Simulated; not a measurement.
All-electron atom: Rf IV in [Rn] 5f14 7s0.75 7p0.25 (fractional occupations, a model configuration). All-electron calculation, scalar-relativistic Kohn-Sham, BLYP, spin-unpolarised, spherical densities, finite nucleus; Fermi nuclear charge, rms radius 5.95 fm (estimated from 0.836 A^(1/3) + 0.57 fm). Program: a radial shooting solver on a logarithmic mesh with Libxc functionals.

Radial electron density D(r) = 4 pi r^2 rho(r):

```
   r/bohr * D(r) (the largest magnitude, 212, reaches the edge; | marks zero)
 0.001093 |           *
 0.001292 |              *
 0.001517 |                *
 0.001794 |                   *
 0.002106 |                       *
 0.002471 |                          *
 0.002923 |                             *
  0.00343 |                                 *
 0.004057 |                                    *
 0.004761 |                                      *
 0.005632 |                                       *
  0.00661 |                                        *
 0.007819 |                                       *
 0.009176 |                                      *
  0.01077 |                                    *
  0.01274 |                                  *
  0.01495 |                                  *
  0.01768 |                                    *
  0.02075 |                                        *
  0.02455 |                                              *
  0.02881 |                                                   *
  0.03407 |                                                      *
  0.03999 |                                                     *
  0.04693 |                                                *
  0.05551 |                                            *
  0.06514 |                                           *
  0.07706 |                                               *
  0.09043 |                                                    *
    0.107 |                                                     *
   0.1255 |                                               *
   0.1485 |                                      *
   0.1743 |                                   *
   0.2045 |                                     *
   0.2419 |                                        *
   0.2839 |                                    *
   0.3358 |                         *
   0.3941 |                 *
   0.4662 |              *
   0.5471 |              *
   0.6471 |             *
   0.7594 |           *
   0.8912 |        *
    1.054 |     *
    1.237 |   *
    1.463 |  *
    1.717 | *
    2.032 |*
    2.384 *
     2.82 *
    3.309 *
    3.884 *
    4.594 *
    5.391 *
    6.378 *
    7.484 *
```

D(r) has 5 maxima, at r = 0.00650, 0.0352, 0.100, 0.240, 0.551 bohr, and minima at 0.0140, 0.0621, 0.173, 0.477 bohr, inside which lie 1.80, 10.63, 30.22, 63.23 electrons.

The calculation behind this took 0.23 s of wall time on one thread (processor not recorded).
